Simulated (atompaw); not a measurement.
# PBE PAW (atompaw) dataset for chlorine, scalar-relativistic all-electron reference.

atompaw 4.2.0.5 was run on this input:

```
Cl 17
GGA-PBE scalarrelativistic loggrid 1500 logderivrange -4 5 226
3 3 0 0 0 0
3 1 5
0 0 0
c
c
v
c
v
2
1.30 1.25 1.20 0.75
y
2.7
n
y
-0.15
n
y
-0.15
y
0.6
n
custom rrkj gramschmidtortho besselshape
bessel
1.30
1.25
1.15
1.30
1.30
1.30
PWSCFOUT
UPFDX 0.0125d0 UPFXMIN -7.d0 UPFZMESH 17.d0
END
```

Command:

```bash
atompaw < Cl.input > Cl.log
```

Resulting log (summary file):

```
Completed calculations for Cl (AE)

 Exchange-correlation type: GGA, Perdew-Burke-Ernzerhof

 Radial integration grid is logarithmic
 r0 =   4.7245608E-04 h =   8.0317534E-03   n =      1500 rmax =   8.0000000E+01

 Scalar relativistic calculation

 AEatom converged in  30 iterations
   nz     =  17.00
   delta  =       4.601310097664E-17

 All Electron Orbital energies:
  n  l      occupancy      energy
  1  0      2.0000000E+00 -2.0221738E+02
  2  0      2.0000000E+00 -1.8572892E+01
  3  0      2.0000000E+00 -1.5208346E+00
  2  1      6.0000000E+00 -1.4084503E+01
  3  1      5.0000000E+00 -6.3173377E-01

 Total energy
   Total                    :     -922.86664882936543

 ---
 Completed calculations for Cl (SC)

 Exchange-correlation type: GGA, Perdew-Burke-Ernzerhof

 Radial integration grid is logarithmic
 r0 =   4.7245608E-04 h =   8.0317534E-03   n =      1500 rmax =   8.0000000E+01

 Scalar relativistic calculation

 SCatom converged in   1 iterations
   nz     =  17.00
   delta  =       3.841059066422E-17

 Valence Electron Orbital energies:
  n  l      occupancy      energy
   3  0      2.0000000E+00 -1.5208346E+00
   3  1      5.0000000E+00 -6.3173377E-01

 Total energy
   Total                    :     -922.86664883139110
   Valence                  :      -79.19778849909120

 PAW parameters:
       lmax =            2
         rc =    1.3091970412564662
        irc =          988
   rc_shape =    1.2576444026125246
    rc_vloc =    1.2081210351370388
    rc_core =   0.75198097530287167
   Vloc: truncated form - Vps(r)=A.sin(qr)/r for r<rc
   Projector type: RRKJ pseudization + Gram-Schmidt ortho.
   Bessel compensation charge shape zeroed at   1.2576E+00

 Number of basis functions     6
 No.   n  nodes  l      Energy         Cp coeff         Occ
  1    3    2    0   -0.1520835E+01  0.1000000E+01  0.2000000E+01
  2  999    3    0    0.2700000E+01  0.3376492E-01  0.0000000E+00
  3    3    1    1   -0.6317338E+00  0.1000000E+01  0.5000000E+01
  4  999    2    1   -0.1500000E+00 -0.4759036E-01  0.0000000E+00
  5  999    0    2   -0.1500000E+00  0.1000000E+01  0.0000000E+00
  6  999    1    2    0.6000000E+00 -0.1327628E-02  0.0000000E+00

 Eigenvalues of overlap operator (in the basis of projectors):
    1        6.39429774E-01
    2        7.27024537E-01
    3        8.20747835E-01
    4        2.80180390E+00
    5        7.84966826E+00
    6        1.89116239E+01

 Orbital leakage outside PAW augmentation regions
   orb  is_core?  %out_of_sphere
   1 0    T          -0.00
   2 0    T           0.10
   3 0    F          61.32
   2 1    T           0.15
   3 1    F          73.24

 Summary of PAW energies
   Total valence energy     :    -79.19781118309001
   Smooth energy            :     32.75011320813827
   One center               :   -111.94792439122828
   Smooth kinetic           :     10.66180881610478
   Vloc energy              :      2.92208070892595
   Smooth exch-corr         :    -13.53636331709067
   One-center xc            :    -42.60743393846254
```

The run took about 0.83 s on one core of a shared server CPU.
